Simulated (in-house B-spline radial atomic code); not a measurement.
Whole-atom quantities along the 81-electron series, configuration 1s2 2s2 2p6 3s2 3p6 3d10 4s2 4p6 4d10 4f14 5s2 5p6 5d10 5f5/2(1) 6s2. Breit and QED terms are first order and not part of the total energy; the density at the nucleus is averaged over the nuclear charge. Computed with an all-electron radial atomic-structure program (B-spline basis): Dirac-Hartree-Fock, jj configuration that fills j = l - 1/2 first, finite nuclei.

For ions that NIST doesn't list, the configuration is carried over from the isoelectronic series.

```csv
ion,Z,E/Z² (Eh),Σ<r²> (bohr²),n(0)/Z³ (bohr⁻³),Lamb diamagnetic shielding (ppm),repulsion over attraction,Breit energy (eV),vacuum polarisation (eV)
Cm15+,96,-3.3923,18.861,8.5168,14919,0.12704,1162.97,-280.16
Bk16+,97,-3.4129,17.955,8.9758,15197.2,0.12566,1208.36,-298.53
Cf17+,98,-3.4335,17.12,9.4357,15480.4,0.12427,1255.18,-318.02
Es18+,99,?,?,?,?,?,?,?
Fm19+,100,-3.4751,15.629,10.462,16063.6,0.12148,1353.4,-361.12
Md20+,101,-3.4962,14.961,11.045,16364.5,0.12008,1404.91,-384.98
No21+,102,-3.5173,14.338,11.667,16671.7,0.11867,1458.09,-410.51
Lr22+,103,-3.5387,13.754,12.27,16985,0.11727,1512.94,-437.53
Rf23+,104,-3.5602,13.207,12.977,17306.3,0.11586,1569.64,-466.74
Db24+,105,-3.5819,12.693,13.735,17635.2,0.11444,1628.2,-498.03
Sg25+,106,-3.6039,12.209,14.547,17972.1,0.11302,1688.69,-531.56
Bh26+,107,-3.626,11.754,15.417,18317.5,0.1116,1751.2,-567.53
Hs27+,108,-3.6485,11.323,16.382,18672.5,0.11017,1815.84,-606.3
Mt28+,109,-3.6711,10.916,17.272,19034.8,0.10875,1882.5,-647.1
Ds29+,110,?,?,?,?,?,?,?
Rg30+,111,-3.7173,10.166,19.436,19792.8,0.10588,2022.93,-739.04
Cn31+,112,-3.7409,9.8187,20.628,20188.3,0.10444,2096.8,-790.18
Fl33+,114,-3.7891,9.1756,23.306,21016.4,0.10154,2252.48,-904.54
Mc34+,115,-3.8139,8.8769,24.862,21451.6,0.10007,2334.62,-968.88
Lv35+,116,?,?,?,?,?,?,?
Ts36+,117,-3.8646,8.3205,28.236,22365,0.097139,2507.96,-1112.33
Og37+,118,-3.8907,8.061,30.157,22846.6,0.095659,2599.58,-1192.97
```

(1) Fill in the row of Es18+.

(2) Fill in the row of Ds29+.

(3) Fill in the row of Lv35+.

(4) With what power of Z does the column «Σ<r²> (bohr²)» change over this range?

## Answers

(1) E/Z² (Eh): -3.4543; Σ<r²> (bohr²): 16.347; n(0)/Z³ (bohr⁻³): 9.9487; Lamb diamagnetic shielding (ppm): 15769.3; repulsion over attraction: 0.12287; Breit energy (eV): 1303.53; vacuum polarisation (eV): -338.93.

(2) E/Z² (Eh): -3.694; Σ<r²> (bohr²): 10.531; n(0)/Z³ (bohr⁻³): 18.272; Lamb diamagnetic shielding (ppm): 19407.8; repulsion over attraction: 0.10732; Breit energy (eV): 1951.47; vacuum polarisation (eV): -691.16.

(3) E/Z² (Eh): -3.839; Σ<r²> (bohr²): 8.5922; n(0)/Z³ (bohr⁻³): 26.458; Lamb diamagnetic shielding (ppm): 21900.1; repulsion over attraction: 0.098612; Breit energy (eV): 2419.67; vacuum polarisation (eV): -1037.67.

(4) A fit of the logarithm of its size against log Z from Z = 96 to 118 has slope -4.09. Unscreened non-relativistic hydrogenic orbitals would give -2.

Time and hardware: 22 timed runs behind this took 0.91 to 1.6 s of wall time each (median 1.3 s), on one thread (processor not recorded).
